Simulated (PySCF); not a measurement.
SZn, SMILES [S]=[Zn]. Atoms are numbered in the order given.

```xyz
2

Zn     0.0000     0.0000    -0.7152
S      0.0000     0.0000     1.3410
```

Geometry optimised at PBE0-D3(BJ)/def2-TZVP.

These are M06-2X/def2-TZVPD (PySCF) values and carry that method's errors.

ESP charges are fitted to the potential on shells at 1.4 to 2.0 van der Waals radii. Atomic charges (e):

```json
[
 {"atom": "Zn1", "meta-Löwdin": "0.92", "ESP fit": "0.66", "IAO": "(withheld)"},
 {"atom": "S2", "meta-Löwdin": "-0.92", "ESP fit": "-0.66", "IAO": "(withheld)"}
]
```

Q: Some entries are withheld; supply them. (An estimate is asked for; the answer gives what the named calculation found.)

A: 
- Zn1, IAO: 1.05
- S2, IAO: -1.05
